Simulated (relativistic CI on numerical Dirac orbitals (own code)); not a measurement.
# One change at a time: No LXXXIII

Base calculation: Dirac-Coulomb-Breit CI, separate exchange-only KLI orbitals for each configuration, model QED (radiative potential, 1s self-energy scaled to tabulated hydrogen-like ionisation energies), unscaled Slater integrals.

Configurations in the expansion (outside the closed core [Ne]): 3s²3p⁶3d², 3s²3p⁵3d³, 3s3p⁶3d³, 3s²3p⁶3d4s, 3s²3p⁶3d4p, 3s²3p⁶3d4d, 3s²3p⁵3d²4s, 3s²3p⁶3d4f, 3s²3p⁵3d²4p, 3s²3p⁶4s², 3s²3p⁵3d²4d, 3p⁶3d⁴, 3p⁵3d⁵, 3p⁵3d⁴4s. Double excitations out of closed p, d and f shells are left out; levels of such configurations are missing from the list, as are those of other unlisted configurations, and high levels can miss mixing partners. These lack a partner that the ground configuration has and come out too high: 3s²3p⁵3d²4p, 3s²3p⁵3d²4d.

Variants: (1) QED terms removed; (2) only the first configuration. Shifts of the energy above 3s²3p⁶3d² ³F2, in eV, for the lowest level and the first level of each name with at least 55 % of one term (blank where a level changes its place among those of its configuration and J or its character, or is not in the variant):

```
         Level     Base   Δ(1)   Δ(2)
 3s²3p⁶3d² ³F2     0.00   0.00   0.00
 3s²3p⁶3d² ³P0    38.94   0.00  +0.29
 3s²3p⁶3d² ³F3   331.30  -0.70  -0.16
 3s²3p⁶3d² ¹G4   351.76  -0.70  -0.08
 3s²3p⁶3d² ³P1   356.51  -0.70  +0.26
 3s²3p⁶3d² ³F4   674.36  -1.41  -0.18
 3s²3p⁶3d² ¹S0   726.40  -1.40  +0.09
3s²3p⁵3d³ ³I°7  1090.17  +2.40
```

At this charge energies of transitions that change n are usually good to better than 1 %, and those within a shell (Δn = 0) to a few per cent.

Ionisation energy from the two ground configurations alone: base 11631.5 eV. The NIST ASD value (theoretical) is 11630 eV.

LS names give the leading component of a level, which can be under half, so a name can repeat, a term be missing and a line seem to break the LS rules.

Time and hardware: 3 timed runs behind this took 0.03 to 0.69 s of wall time each, on one thread of Intel Xeon 6975P-C (Granite Rapids). The hosts were shared with other jobs, which can slow a run.
